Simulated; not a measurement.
Molecular dynamics of C3H11AlO

Input file:

```yaml
crystal:
  periodic: [false, false, false]
  atoms:
    - { symbol: Al, position_ang: [-0.6752, 0.5337, 0.2898] }
    - { symbol: C, position_ang: [1.5373, 0.0522, -0.065] }
    - { symbol: C, position_ang: [0.9336, -0.4866, -1.3547] }
    - { symbol: C, position_ang: [-1.6606, -0.9682, 1.0973] }
    - { symbol: O, position_ang: [-1.1333, 1.8513, -0.5673] }
    - { symbol: H, position_ang: [0.9075, 0.8115, 0.9312] }
    - { symbol: H, position_ang: [0.5193, 1.3181, 1.6902] }
    - { symbol: H, position_ang: [2.3743, 0.7112, -0.2974] }
    - { symbol: H, position_ang: [1.9525, -0.7746, 0.5165] }
    - { symbol: H, position_ang: [-0.2072, -0.4642, -1.3155] }
    - { symbol: H, position_ang: [1.1992, 0.1239, -2.2143] }
    - { symbol: H, position_ang: [1.1945, -1.5224, -1.5574] }
    - { symbol: H, position_ang: [-1.0168, -1.8417, 1.2263] }
    - { symbol: H, position_ang: [-1.9982, -0.6866, 2.097] }
    - { symbol: H, position_ang: [-2.5448, -1.2978, 0.5456] }
    - { symbol: H, position_ang: [-1.3823, 2.6401, -1.0223] }
magnetization:
  spin_polarized: true
basis:
  gaussian: { orbitals: STO-3G }
hamiltonian:
  xc: b3lyp
  dispersion: d4
md:
  timestep: 0.5
  n_steps: 150
  ensemble: nve
  temperature: 600.0
  initial_velocities: maxwell_boltzmann
  seed: 970600
```

Command:

```bash
$ dft run input.yaml --threads 1 --pin off --max-ram 2048MiB --backend cpu --events-out ev --progress --plain --runs-dir out
```

It starts from a rough guess of a transition structure, not a stationary point.

Output, in part (step lines, the closing report, with atoms numbered from 0):

```
md step     0: t =     0.00 fs  T =   600.0 K  F+E_penalty+E_count = -11784.98906838 eV  E_kin = 1.085784 eV  conserved = -11783.90328439 eV  (24 SCF iters)
[... lines left out ...]
Total energy: -11787.86138169 eV, -433.1959156775 hartree
Atom 0 at    -0.443703     0.337716     0.083656 Å, force    -6.262542     0.827598     2.696910 eV/Å
Atom 1 at     1.058893    -0.320103    -0.635125 Å, force     3.705749     1.275772     1.259967 eV/Å
Atom 2 at     1.360815    -0.667547    -2.047323 Å, force     1.029629    -1.673155    -4.275161 eV/Å
Atom 3 at    -1.784664    -0.537642     1.406669 Å, force     1.178157     2.627602     1.850879 eV/Å
Atom 4 at    -1.161332     1.877724    -0.396399 Å, force     1.601388    -1.163693    -0.227360 eV/Å
Atom 5 at    -1.109385     3.940075     8.990186 Å, force    -0.505525     1.061674     2.243018 eV/Å
Atom 6 at    -0.972999     3.653772     8.385205 Å, force     0.505493    -1.061733    -2.243077 eV/Å
Atom 7 at     1.628907     0.670583    -0.584888 Å, force    -0.205502    -1.123503     0.815940 eV/Å
Atom 8 at     1.631605    -1.013177     0.012365 Å, force    -0.392722     0.318206     0.134899 eV/Å
Atom 9 at     1.697639    -1.736868    -2.296451 Å, force    -0.538565     1.340134     1.007728 eV/Å
Atom 10 at     0.528681    -0.500410    -2.759022 Å, force     0.037243     0.221475     0.149295 eV/Å
Atom 11 at     2.204510    -0.012173    -2.383062 Å, force    -0.542934    -0.645115    -0.263170 eV/Å
Atom 12 at    -1.544182    -0.861795     2.499797 Å, force     0.355975     0.553806    -2.193545 eV/Å
Atom 13 at    -2.529154     0.305173     1.592277 Å, force     0.596271    -0.998226    -0.347671 eV/Å
Atom 14 at    -2.365424    -1.346669     1.016314 Å, force    -0.530638    -0.993062    -0.844732 eV/Å
Atom 15 at    -1.835570     2.207519     0.292750 Å, force    -0.031477    -0.567780     0.236078 eV/Å
Dipole moment:     0.140864     0.055283     0.109055 e Å
```

The steps, from the saved trajectory:

```json
{"time (fs)": "0.0", "T (K)": "600", "potential energy less start (eV)": "0.000", "conserved less start (meV/atom)": "0.00"}
{"time (fs)": "2.5", "T (K)": "442", "potential energy less start (eV)": "0.289", "conserved less start (meV/atom)": "0.19"}
{"time (fs)": "5.0", "T (K)": "471", "potential energy less start (eV)": "0.239", "conserved less start (meV/atom)": "0.27"}
{"time (fs)": "7.5", "T (K)": "733", "potential energy less start (eV)": "-0.237", "conserved less start (meV/atom)": "0.20"}
{"time (fs)": "10.0", "T (K)": "1238", "potential energy less start (eV)": "-1.154", "conserved less start (meV/atom)": "0.03"}
{"time (fs)": "12.5", "T (K)": "1555", "potential energy less start (eV)": "-1.724", "conserved less start (meV/atom)": "0.30"}
{"time (fs)": "15.0", "T (K)": "2066", "potential energy less start (eV)": "-2.655", "conserved less start (meV/atom)": "-0.09"}
{"time (fs)": "17.5", "T (K)": "2335", "potential energy less start (eV)": "-3.138", "conserved less start (meV/atom)": "0.09"}
{"time (fs)": "20.0", "T (K)": "2409", "potential energy less start (eV)": "-3.273", "conserved less start (meV/atom)": "0.02"}
{"time (fs)": "22.5", "T (K)": "2120", "potential energy less start (eV)": "-2.747", "conserved less start (meV/atom)": "0.21"}
{"time (fs)": "25.0", "T (K)": "1930", "potential energy less start (eV)": "-2.407", "conserved less start (meV/atom)": "-0.03"}
{"time (fs)": "27.5", "T (K)": "1746", "potential energy less start (eV)": "-2.068", "conserved less start (meV/atom)": "0.36"}
{"time (fs)": "30.0", "T (K)": "1981", "potential energy less start (eV)": "-2.499", "conserved less start (meV/atom)": "0.05"}
{"time (fs)": "32.5", "T (K)": "2048", "potential energy less start (eV)": "-2.615", "conserved less start (meV/atom)": "0.31"}
{"time (fs)": "35.0", "T (K)": "2401", "potential energy less start (eV)": "-3.263", "conserved less start (meV/atom)": "-0.25"}
{"time (fs)": "37.5", "T (K)": "2362", "potential energy less start (eV)": "-3.187", "conserved less start (meV/atom)": "0.15"}
{"time (fs)": "40.0", "T (K)": "2299", "potential energy less start (eV)": "-3.074", "conserved less start (meV/atom)": "0.02"}
{"time (fs)": "42.5", "T (K)": "1980", "potential energy less start (eV)": "-2.491", "conserved less start (meV/atom)": "0.36"}
{"time (fs)": "45.0", "T (K)": "1940", "potential energy less start (eV)": "-2.422", "conserved less start (meV/atom)": "0.17"}
{"time (fs)": "47.5", "T (K)": "2034", "potential energy less start (eV)": "-2.597", "conserved less start (meV/atom)": "-0.12"}
{"time (fs)": "50.0", "T (K)": "1922", "potential energy less start (eV)": "-2.390", "conserved less start (meV/atom)": "0.17"}
{"time (fs)": "52.5", "T (K)": "1893", "potential energy less start (eV)": "-2.338", "conserved less start (meV/atom)": "0.18"}
{"time (fs)": "55.0", "T (K)": "1938", "potential energy less start (eV)": "-2.419", "conserved less start (meV/atom)": "0.10"}
{"time (fs)": "57.5", "T (K)": "1962", "potential energy less start (eV)": "-2.465", "conserved less start (meV/atom)": "0.03"}
{"time (fs)": "60.0", "T (K)": "1997", "potential energy less start (eV)": "-2.525", "conserved less start (meV/atom)": "0.19"}
{"time (fs)": "62.5", "T (K)": "2202", "potential energy less start (eV)": "-2.896", "conserved less start (meV/atom)": "0.19"}
{"time (fs)": "65.0", "T (K)": "2357", "potential energy less start (eV)": "-3.178", "conserved less start (meV/atom)": "0.09"}
{"time (fs)": "67.5", "T (K)": "2307", "potential energy less start (eV)": "-3.091", "conserved less start (meV/atom)": "-0.09"}
{"time (fs)": "70.0", "T (K)": "2024", "potential energy less start (eV)": "-2.575", "conserved less start (meV/atom)": "0.09"}
{"time (fs)": "72.5", "T (K)": "1975", "potential energy less start (eV)": "-2.484", "conserved less start (meV/atom)": "0.28"}
{"time (fs)": "75.0", "T (K)": "2188", "potential energy less start (eV)": "-2.872", "conserved less start (meV/atom)": "0.07"}
```

The run went to its last step. The conserved energy stayed within 0.38 meV per atom of its start (net change 0.075 meV per atom), so the integration is sound. The system heated up, since it started high on the potential surface and ran downhill. A run of 0.075 ps of so small a system gives no equilibrium averages. The orbitals stay closed-shell, which can raise the energy where a bond breaks towards radicals; this wasn't checked here. Limits of this set-up: minimal basis.

The step under study would form Al1–H7, C2–H6 and break Al1–C2, H6–H7. These pairs go: Al1–H7 2.00 → 8.95 Å, C2–H6 1.40 → 10.75 Å, Al1–C2 2.29 → 1.79 Å, H6–H7 0.99 → 0.68 Å. In the last frame they stand as before the step (other bonds may differ from the relaxed reactants and products). Also parted: Al1–H6 1.73 → 9.63 Å. It ends as C3H9AlO + H2. Pairs count as bonded within 1.25 times the sum of covalent radii (0.12 Å more for H–H).

Last frame:

```xyz
16
Properties=species:S:1:pos:R:3
Al -0.444 0.338 0.084
C 1.059 -0.320 -0.635
C 1.361 -0.667 -2.047
C -1.785 -0.538 1.407
O -1.161 1.878 -0.396
H -1.109 3.940 8.990
H -0.973 3.654 8.385
H 1.629 0.671 -0.585
H 1.632 -1.013 0.012
H 1.698 -1.737 -2.296
H 0.529 -0.500 -2.759
H 2.204 -0.012 -2.383
H -1.544 -0.862 2.500
H -2.529 0.305 1.592
H -2.365 -1.347 1.016
H -1.836 2.208 0.293
```

Run time: 8.3 min on 1 thread of Intel(R) Xeon(R) Platinum 8488C (Sapphire Rapids) (shared host), peak memory 0.17 GiB.
